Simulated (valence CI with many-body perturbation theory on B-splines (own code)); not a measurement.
**Og¹¹²⁺: what the settings do**

Calculated by relativistic CI+MBPT: four valence electrons over a frozen Dirac-Fock core [He], a basis of 6 s, 6 p, 5 d, 3 f, 1 g functions for each j, with the one-electron correlation potential Σ1, the two-electron term Σ2, the three-electron term Σ3, Breit, model QED; selected CI, second order for the rest, scaled by the run's own slope (own B-spline code, finite nucleus).

No measured spectrum was set against this ion. As an estimate, large intervals hold to a few tenths of a per cent, small ones and those within an open d or f shell to about a per cent. The start configuration was taken from a lighter ion of the sequence.

The reference run has the lowest level (2s^2 2p1/2^2) J=0 and an ionisation energy of 61402.3 eV. Its largest variational space holds 7393 state functions.

Levels are named by their leading jj configuration (3d3/2^4 stands for four electrons in 3d with j = 3/2), which in mixed levels can hold well under half, so a name can repeat and another be missing. Letters in brackets count levels of one name in rising energy.

| Level | Reference (eV) | Shift (cm⁻¹) |
| --- | --- | --- |
| (2s^2 2p1/2 2p3/2) J=1 | 15253 | -56 |
| (2s^2 2p1/2 2p3/2) J=2 | 15258 | -56 |
| (2s 2p1/2^2 2p3/2) J=2 | 15688 | -764 |
| (2s 2p1/2^2 2p3/2) J=1 | 15872 | -764 |
| (2s^2 2p3/2^2) J=2 | 30699 | -120 |
| (2s^2 2p3/2^2) J=0 | 30831 | -70 |
| (2s 2p1/2 2p3/2^2) J=2 [a] | 30948 | -829 |
| (2s 2p1/2 2p3/2^2) J=3 | 30975 | -829 |
| (2s 2p1/2 2p3/2^2) J=0 | 31163 | -778 |
| (2s 2p1/2 2p3/2^2) J=2 [b] | 31192 | -829 |
| (2s 2p1/2 2p3/2^2) J=1 [a] | 31197 | -786 |
| (2s 2p1/2 2p3/2^2) J=1 [b] | 31200 | -821 |

The ionisation energy moves by -0.0062 eV.

Q: Which of these changes was made?
A. hole-hole ladder in Σ2 on → off
B. scale of Σ1 1 → 0; scale of Σ2 1 → 0; three-electron term on → off
C. orbitals per symmetry with explicit Σ2 and valence Breit (the others get mean screening factors) 5 → 2; box radius (bohr) 0.51653 → 0.8
D. scale of Σ2 1 → 3

A: A. hole-hole ladder in Σ2 on → off.

Run times: 5 timed runs behind this needed 4.2 to 5.1 s of wall time each (median 4.9 s), on one thread of Arm Neoverse V2. The hosts were shared with other jobs, which can slow a run.
